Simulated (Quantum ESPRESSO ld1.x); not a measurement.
Values are calculated unless marked as measured or tabulated.
Species: the californium ion Cf2+. Configuration: [Rn] 5f10. Level of theory: Dirac Kohn-Sham, LDA (Slater exchange, VWN5 correlation), spin-unpolarised, spherical densities, point nucleus; open shells fill j = l - 1/2 first (ld1.x of Quantum ESPRESSO 7.5).

Spin-orbit splittings of the eigenvalues, e(l+1/2) - e(l-1/2), with zeta = 2 splitting/(2l+1) and mean radii in bohr:

shell  occ.  splitting (eV)  zeta (eV)  <r> j=l-1/2  <r> j=l+1/2
2p        6            5268       3512      0.04100      0.05210
3p        6            1234      822.6       0.1250       0.1448
3d       10           240.5      96.20       0.1244       0.1301
4p        6           332.1      221.4       0.2859       0.3243
4d       10           59.51      23.81       0.3184       0.3295
4f       14           16.31      4.661       0.3133       0.3186
5p        6           84.92      56.61       0.6084       0.6898
5d       10           12.58      5.030       0.7583       0.7866
5f       10           1.623     0.4638        1.168        1.212
6p        6           13.07      8.714        1.457        1.725

The run behind this needed 0.83 s of wall time on one thread (processor not recorded).
